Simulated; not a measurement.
Values are calculated unless marked as measured or tabulated.
The seaborgium ion Sg+, configuration [Rn] 5f14 6d3 7s2. Level of theory: scalar-relativistic Kohn-Sham, PBE, spin-unpolarised, spherical densities, finite nucleus; Fermi nuclear charge, rms radius 5.97 fm (estimated from 0.836 A^(1/3) + 0.57 fm) (a radial shooting solver on a logarithmic mesh with Libxc functionals).

Unscreened Slater integrals over Kohn-Sham orbitals (cm^-1).

\begin{tabular}{lr}
integral & value \\ \hline
F0(6d,6d) & 92237 \\
F2(6d,6d) & 48136 \\
F4(6d,6d) & 31752 \\
F0(6d,7s) & 78333 \\
G2(6d,7s) & 30233 \\
F0(6d,5f) & 117170 \\
F2(6d,5f) & 33054 \\
F4(6d,5f) & 16259 \\
G1(6d,5f) & 13291 \\
G3(6d,5f) & 10995 \\
G5(6d,5f) & 8588.6 \\
F0(6d,6p) & 109320 \\
F2(6d,6p) & 50770 \\
G1(6d,6p) & 54977 \\
G3(6d,6p) & 34345 \\
F0(7s,7s) & 70885 \\
F0(7s,5f) & 90282 \\
G3(7s,5f) & 4080.1 \\
F0(7s,6p) & 86320 \\
G1(7s,6p) & 9669.8 \\
F0(5f,5f) & 230930 \\
F2(5f,5f) & 116240 \\
F4(5f,5f) & 76744 \\
F6(5f,5f) & 56711 \\
F0(5f,6p) & 168570 \\
F2(5f,6p) & 69623 \\
G2(5f,6p) & 38252 \\
G4(5f,6p) & 29383 \\
F0(6p,6p) & 144720 \\
F2(6p,6p) & 79195 \\
\end{tabular}

Derived for the open shells (J is the average intra-shell exchange parameter used in DFT+U). 6d: Racah B = F2/49 - 5 F4/441 = 622.4 cm^-1, C = 35 F4/441 = 2520 cm^-1, C/B = 4.05, F4/F2 = 0.660, J = (F2 + F4)/14 = 5706 cm^-1.

Time and hardware: the calculation behind this took 0.18 s of wall time on one thread (processor not recorded).
